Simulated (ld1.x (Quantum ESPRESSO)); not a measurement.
What the settings do to the TM potential of Np

Base potential:

* Element: Np (Z = 93)
* Generator: ld1.x (Quantum ESPRESSO) 7.5
* Type: norm-conserving Troullier–Martins (Kleinman–Bylander form)
* Functional: revPBE
* Relativity: fully relativistic
* Frozen core: [Xe] 4f14 5d10
* Valence charge: 15
* Reference configuration: 5f4 6s2 6p6 6d1 7s1.5 7p0.5
* Partial waves: 6p (bound): rc 3.00 bohr; 6d (bound): rc 3.40 bohr; 5f (bound): rc 1.35 bohr; 6s (bound): rc 1.70 bohr
* Local potential: the s channel
* Core correction: none

Open shells are filled in proportion to 2j + 1 (rel_dist='average').

Occupied shells without a wave of their own: 7p, 7s. They enter only through the test configuration that unscreens the potential.

All-electron outer shells of the reference configuration (revPBE, scalar-relativistic, ld1.x):

```csv
shell,level (eV),outermost node (bohr),outermost maximum (bohr)
5p,-218.08,0.40,0.69
5d,-105.38,0.42,0.78
6s,-50.68,0.76,1.32
6p,-24.72,0.87,1.58
5f,-4.99,0.43,1.02
7s,-4.71,1.71,3.38
6d,-2.79,1.05,2.32
7p,-1.45,2.17,4.85
```

Cutoffs, loose and tight: the cutoffs (Ry, on a coarse ladder) from which the occupation-weighted sum of valence levels, in a spherical-Bessel basis at the reference potential, stays within 10 and 1 mRy of its value at 400 Ry. They do not see the model core or the augmentation charge, which bear on the density cutoff. Test errors are all-electron minus pseudo excitation energies from the reference, over the configurations 5f4 6s2 6p6 6d1 7s2 7p0; 5f4 6s2 6p6 6d1 7s1 7p0; 5f4 6s2 6p6 6d1 7s0 7p0; 5f5 6s2 6p6 6d0 7s1 7p0; 5f4 6s2 6p6 6d2 7s1 7p0; 5f4 6s2 6p6 6d0 7s2 7p1; 5f4 6s1 6p6 6d1 7s2 7p0. A dash means not determined; rows that change the core or the reference have their own tests.

Cutoffs are not given where the Bessel-basis levels miss the radial ones by over 6 mRy, ghosts where they miss by over 20 mRy; a channel whose overlap is not positive is not tested.

```tsv
change	outcome	cutoff, loose	cutoff, tight	bound ghosts	largest test error (meV)
base	generated	–	–	not determined	-426
scalar-relativistic	generated, misses its reference levels by 0.15 eV	120 Ry	140 Ry	none	-455
all radii scaled by about 0.89 (s 1.52, p 2.68, d 3.02, f 1.20 bohr)	generated	–	–	not determined	-220
local potential the p channel	failed: run_pseudo: Errors in PS-KS equation	–	–	–	–
wave 6d (bound): rc 3.40 bohr becomes 6d (bound): rc 3.12 bohr	generated	–	–	not determined	-426
functional Wu–Cohen	generated, misses its reference levels by 0.15 eV	–	–	not determined	-433
wave 6s (bound): rc 1.70 bohr becomes 6s (bound): rc 1.02 bohr	failed: run_pseudo: Errors in PS-KS equation	–	–	–	–
wave 5f (bound): rc 1.35 bohr becomes 5f (bound): rc 1.08 bohr	generated	–	–	not determined	-426
wave 6p (bound): rc 3.00 bohr becomes 6p (bound): rc 3.86 bohr	generated	–	–	not determined	-428
reference 5f4 6s2 6p6 6d1 7s1 7p0	generated, misses its reference levels by 0.18 eV	–	–	not determined	-334
```

(1) What comes out with this change to the base: reference 5f4 6s2 6p6 6d1 7s1 7p1?

(2) What comes out with this change to the base: type ultrasoft; waves now 6s (bound): rc 1.70 bohr; 7s (bound): rc 1.70 bohr; 6p (bound): rcut 2.60, rcutus 3.00 bohr; 7p (bound): rcut 2.60, rcutus 3.00 bohr; 6d (bound): rcut 2.95, rcutus 3.40 bohr; 6d channel at 5.1 Ry: rcut 2.95, rcutus 3.40 bohr; 5f (bound): rcut 1.15, rcutus 1.35 bohr; 5f channel at 1.25 Ry: rcut 1.15, rcutus 1.35 bohr; local potential all-electron potential smoothed inside 2.85 bohr (lloc = -1); augmentation PSQ, inside the norm-conserving radii?

## Answers

(1) outcome: generated, misses its reference levels by 0.16 eV; bound ghosts: not determined; largest test error (meV): -375.

(2) outcome: failed: chargeps: negative rho. Cause: the pseudo-density turned negative during the self-consistent test, most likely because a state had been found with a wrong node count and its wave set to zero before.

Run times: 12 timed runs behind this (3 unconverged or failed) lasted 1.7 to 6.3 s of wall time each (median 4.3 s), on one thread (processor not recorded).
